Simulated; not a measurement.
Isomers of CH$_{7}$BSSi, relaxed with PBE0-D4/def2-TZVP; electronic energies, one conformer each and not always the lowest. Functionals use def2-TZVPP; CBS adds triple-zeta CCSD(T) − MP2 to the MP2 limit of def2-TZVPP and def2-QZVPP.

Order them by energy at frozen-core CCSD(T)/CBS, lowest first. (An estimate is asked.)
A. `CSB[SiH3]`
B. `CBS[SiH3]`
C. `CB([SiH3])S`
D. `B[SiH](C)S`

B (0.0 kJ/mol), C (65.0 kJ/mol), A (111.9 kJ/mol), D (120.1 kJ/mol).

How do PBE-D4, B3LYP-D4, MP2/CBS(def2), HF/CBS(def2) place them (kJ/mol, against `CBS[SiH3]`)? (Best estimate.)

Computed: 
```tsv
isomer	PBE-D4	B3LYP-D4	MP2/CBS(def2)	HF/CBS(def2)
`CSB[SiH3]`	100.4	108.8	121.0	123.1
`B[SiH](C)S`	123.5	121.7	127.4	116.0
`CB([SiH3])S`	54.0	61.5	73.5	77.2
```

B3LYP here is the variant with VWN-RPA as its local correlation; programs differ in this.

Wall times of runs on species here: CCSD(T)/def2-TZVPP single point (4 runs), 5.2 to 13 min each. They ran on 2 threads of various AMD EPYC and Arm Neoverse processors. Shared hosts; development build.
